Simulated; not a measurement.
Lr2+, configuration [Rn] 5f14 7p1 (not the ground configuration).

Calculated with a radial shooting solver on a logarithmic mesh with Libxc functionals: Dirac Kohn-Sham, PBE, spin-unpolarised, spherical densities, finite nucleus; open shells fill j = l - 1/2 first; Fermi nuclear charge, rms radius 5.95 fm (estimated from 0.836 A^(1/3) + 0.57 fm).

Energy parts (eV):
part                       energy
total                 -1026565.65
kinetic                1351024.61
electron-nucleus      -2736009.97
Hartree                 374581.69
exchange-correlation    -16161.97

Orbitals (lengths in bohr, moments of r in powers of bohr; <r^-3> diverges for s and p1/2; r(max) is where P^2 peaks; r(90%) holds 90 % of the orbital's charge):
\begin{tabular}{lrrrrrr}
orbital & occ. & eigenvalue (eV) & r(90%) & <1/r> & <r^-3> & r(max) \\ \hline
1s1/2 & 2 & -153268.7 & 0.0215 & 152.6 & - & 0.006496 \\
2s1/2 & 2 & -29955.65 & 0.0753 & 39.72 & - & 0.04045 \\
2p1/2 & 2 & -29058.15 & 0.0643 & 39.87 & - & 0.02771 \\
2p3/2 & 4 & -22228.07 & 0.0801 & 26.01 & 53710 & 0.03820 \\
3s1/2 & 2 & -7835.127 & 0.183 & 14.21 & - & 0.1151 \\
3p1/2 & 2 & -7410.681 & 0.175 & 14.16 & - & 0.1056 \\
3p3/2 & 4 & -5791.280 & 0.204 & 10.47 & 14020 & 0.1261 \\
3d3/2 & 4 & -5124.804 & 0.181 & 10.38 & 2523 & 0.09607 \\
3d5/2 & 6 & -4821.280 & 0.189 & 9.735 & 1801 & 0.1013 \\
4s1/2 & 2 & -2133.641 & 0.381 & 6.091 & - & 0.2550 \\
4p1/2 & 2 & -1932.962 & 0.380 & 5.992 & - & 0.2498 \\
4p3/2 & 4 & -1487.572 & 0.435 & 4.732 & 3936 & 0.2882 \\
4d3/2 & 4 & -1172.026 & 0.435 & 4.562 & 681.2 & 0.2746 \\
4d5/2 & 6 & -1094.418 & 0.451 & 4.334 & 470.8 & 0.2850 \\
4f5/2 & 6 & -678.6549 & 0.440 & 4.103 & 123.9 & 0.2364 \\
4f7/2 & 8 & -656.7203 & 0.447 & 4.018 & 114.0 & 0.2409 \\
5s1/2 & 2 & -511.9268 & 0.756 & 2.780 & - & 0.5157 \\
5p1/2 & 2 & -427.1700 & 0.781 & 2.670 & - & 0.5244 \\
5p3/2 & 4 & -308.9228 & 0.899 & 2.182 & 1037 & 0.5998 \\
5d3/2 & 4 & -185.1154 & 0.996 & 1.964 & 155.5 & 0.6308 \\
5d5/2 & 6 & -167.8122 & 1.04 & 1.870 & 105.1 & 0.6540 \\
5f5/2 & 6 & -30.5262 & 1.54 & 1.370 & 15.85 & 0.7559 \\
5f7/2 & 8 & -27.8635 & 1.60 & 1.326 & 14.06 & 0.7724 \\
6s1/2 & 2 & -87.7205 & 1.67 & 1.155 & - & 1.074 \\
6p1/2 & 2 & -61.8044 & 1.87 & 1.032 & - & 1.157 \\
6p3/2 & 4 & -43.1799 & 2.27 & 0.8223 & 149.8 & 1.376 \\
7p1/2 & 1 & -13.8482 & 5.08 & 0.3540 & - & 3.149 \\
7p3/2 & 0 & -11.6561 & 5.85 & 0.3035 & 19.34 & 3.720 \\
\end{tabular}

The highest occupied level is 7p1/2 at -13.848 eV. The density falls to 0.001 e/bohr^3 at r = 4.33 bohr. The electron density at the nucleus is 1.574e+07 e/bohr^3. Summed over all electrons, <r^2> = 60.83 bohr^2, which gives a Langevin (diamagnetic) susceptibility term of -48.2 x 10^-6 cm^3/mol.

Time and hardware: the calculation behind this took 0.21 s (wall time) on one thread (processor not recorded).
